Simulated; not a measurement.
`[CH3][Zn][Br]` + `C=CC(=O)O` → methyl acrylate + `[ZnH][Br]`  (substitution at a C–Zn bond)

Gas-phase electronic energies from the program, PBE0-D4/def2-TZVP geometries. CCSD(T)/CBS is the MP2 limit (def2-TZVPP, def2-QZVPP) plus CCSD(T) − MP2 in def2-TZVPP, frozen cores. Functionals use def2-TZVPP. For Br outer-core shells are correlated without core-valence functions, which leaves a few kJ/mol of doubt a bond. Scalar relativity is left out up to krypton. One conformer a species, not always the lowest.

| level | ΔE (kcal/mol) | difference from CCSD(T)/CBS |
| --- | --- | --- |
| PBE-D4 | 17.1 | -1.0 |
| BLYP-D4 | 15.6 | -2.5 |
| r2SCANh-D4 | 16.8 | -1.3 |
| CAM-B3LYP-D4 | 15.3 | -2.8 |
| ωB97X-V | 15.4 | -2.7 |
| PBE | 17.6 | -0.5 |
| r2SCAN0 | 17.0 | -1.1 |
| LC-ωPBE | 17.0 | -1.1 |
| CCSD/def2-SVP | 14.5 | -3.6 |
| CCSD(T)/def2-SVP | 14.3 | -3.8 |
| CCSD(T)/CBS | 18.1 | 0 |

Largest T1 diagnostic among the species: 0.015.

From BLYP to BHLYP (50 % exact exchange), in def2-TZVPP and without D4, ΔE moves by −1.1 kcal/mol. At CCSD(T), def2-SVP lies −3.8 kcal/mol from the extrapolated value and def2-TZVPP −1.3 kcal/mol. In def2-TZVPP, CCSD(T) changes the Hartree–Fock value by +3.6 kcal/mol (the triples alone add +0.2 kcal/mol) and MP2 by +5.8 kcal/mol.

Wall times of runs on species here (3 to 12 atoms): BLYP-D4/def2-TZVPP single point (4 runs), 0.55 to 2.1 s each on 2 to 4 threads; CCSD(T)/def2-TZVPP single point (2 runs), 18 s to 4.5 min each on 4 threads. They ran on various AMD EPYC and Arm Neoverse processors (where recorded). Some hosts were shared with other jobs. The program was a development build.
